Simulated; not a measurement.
Reactions of ClGe$_{2}$H$_{5}$S (`[Cl][GeH2][S][GeH3]`).

Computed with an electronic-structure code on PBE0-D4/def2-TZVP structures; ΔE is electronic, products minus reactants. CBS: MP2 limit from def2 TZ/QZ plus the TZ coupled-cluster correction, frozen cores. This one scheme is used for every species. Functionals use def2-TZVPP. Open shells (•) are unrestricted, without spin–orbit coupling. For Br, Ge outer-core shells are correlated without core-valence functions, which leaves a few kJ/mol of doubt a bond. Scalar relativity is left out up to krypton. One conformer a species, not always the lowest.

| reaction | CCSD(T)/CBS(def2) (kJ/mol) |
| --- | --- |
| `[Cl][GeH2][S][GeH3]` → `[Cl][GeH2]`• + `[S][GeH3]`• | 358 |
| `[Cl][GeH2][S][GeH3]` + H–F → `[F][GeH2][S][GeH3]` + HCl | 18 |
| `[Cl][GeH2][S][GeH3]` → `[SH][GeH2][Cl]` + `[GeH2]` | 223 |
| `[Cl][GeH2][S][GeH3]` + `OC[SiH2]Br` → `[Cl][GeH2][SiH2]Br` + `OC[S][GeH3]` | ? |
| `[Cl][GeH2][S][GeH3]` + `BNC` → `CN[BH][GeH3]` + `[SH][GeH2][Cl]` | 57 |
| `[Cl][GeH2][S][GeH3]` + `C[SiH2]N` → `C[SiH2][NH][GeH3]` + `[SH][GeH2][Cl]` | 43 |
| `[Cl][GeH2][S][GeH3]` → `[GeH3]`• + `[S][GeH2][Cl]`• | 355 |
| `[Cl][GeH2][S][GeH3]` + `N[Si](F)(F)Cl` → `F[Si](F)(Cl)[NH][GeH2][Cl]` + `[SH][GeH3]` | ? |
| `[Cl][GeH2][S][GeH3]` + `[Cl][GeH3]` → `[Cl][GeH2][GeH2][Cl]` + `[SH][GeH3]` | 29 |
| `[Cl][GeH2][S][GeH3]` → `[Cl][GeH]` + `[SH][GeH3]` | ? |

Problem. Fill in the missing values. (Estimate.)

Solution. The calculation gave: `[Cl][GeH2][S][GeH3]` + `OC[SiH2]Br` → `[Cl][GeH2][SiH2]Br` + `OC[S][GeH3]`: +76.6 kJ/mol; `[Cl][GeH2][S][GeH3]` + `N[Si](F)(F)Cl` → `F[Si](F)(Cl)[NH][GeH2][Cl]` + `[SH][GeH3]`: +35.9 kJ/mol; `[Cl][GeH2][S][GeH3]` → `[Cl][GeH]` + `[SH][GeH3]`: +172.7 kJ/mol.

Largest T1 diagnostic: 0.013, for `CN[BH][GeH3]`.

Wall times of runs on species here (2 to 13 atoms): PBE0-D4/def2-TZVPP single point (23 runs), 0.15 to 16 s each on 2 to 4 threads, plus one NVIDIA H100 GPU for one of the runs; PBE0-D4/def2-TZVP vibrational analysis (18 runs), 1.2 s to 2.9 min each on 2 to 4 threads. They ran on various AMD EPYC, Arm Neoverse and Intel Xeon processors (where recorded). Some hosts and some GPUs were shared, so the times are rough. The program was a development build.
